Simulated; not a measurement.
BiC8⁺, 9 atoms. Hardware: 4 threads of Arm Neoverse V2 on a shared host.

In the def2 sets Bi takes a core potential; there is no spin–orbit coupling. Correlated methods freeze 12 core orbitals; core or outer-core shells of Bi are correlated, in sets that lack core-valence functions.

Q: How many basis functions does each of these runs have, and roughly what does it cost? PBE-D4/def2-SVP, charge 1 singlet, energy, from earlier orbitals; r2SCANh-D4/def2-TZVP, charge 1 singlet, energy, from earlier orbitals; r2SCAN-D4/def2-TZVP, charge 1 singlet, energy, from earlier orbitals; B2PLYP/def2-TZVP, charge 1 singlet, energy, from earlier orbitals; PBE-D4/def2-TZVP, charge 1 singlet, energy and forces, from earlier orbitals; PBE0-D4/def2-SVP, charge 1 singlet, energy, from earlier orbitals; MP2/def2-TZVP, charge 1 singlet, energy, from earlier orbitals; PBE-D4/def2-SVP, charge 1 singlet, relaxation, 9 steps; BLYP-D4/def2-TZVP, charge 1 singlet, energy, from earlier orbitals; CCSD(T)/def2-SVP, charge 1 singlet, energy, from earlier orbitals; PBE0-D4/def2-TZVP, charge 1 singlet, energy, from earlier orbitals.

A: Other jobs shared the machine, so times can vary by a factor of up to 3. A dash marks memory too small to be measured apart from the calling script's.

```tsv
run	functions	fitting or Cholesky vectors	wall time	peak host memory (GiB)
PBE-D4/def2-SVP, charge 1 singlet, energy, from earlier orbitals	138	1540	1.6 s	–
PBE0-D4/def2-SVP, charge 1 singlet, energy, from earlier orbitals	138	1624	2.4 s	–
BLYP-D4/def2-TZVP, charge 1 singlet, energy, from earlier orbitals	298	1800	4 s	–
PBE-D4/def2-TZVP, charge 1 singlet, energy and forces, from earlier orbitals	298	1800	5 s	–
r2SCAN-D4/def2-TZVP, charge 1 singlet, energy, from earlier orbitals	298	1800	7.5 s	–
r2SCANh-D4/def2-TZVP, charge 1 singlet, energy, from earlier orbitals	298	1803	10 s	1.1
PBE0-D4/def2-TZVP, charge 1 singlet, energy, from earlier orbitals	298	1845	11 s	1.1
PBE-D4/def2-SVP, charge 1 singlet, relaxation, 9 steps	138	1540	11 s	–
B2PLYP/def2-TZVP, charge 1 singlet, energy, from earlier orbitals	298	2054	13 s	1.1
MP2/def2-TZVP, charge 1 singlet, energy, from earlier orbitals	298	2054	19 s	1.2
CCSD(T)/def2-SVP, charge 1 singlet, energy, from earlier orbitals	138	1503	60 s	1.2
```
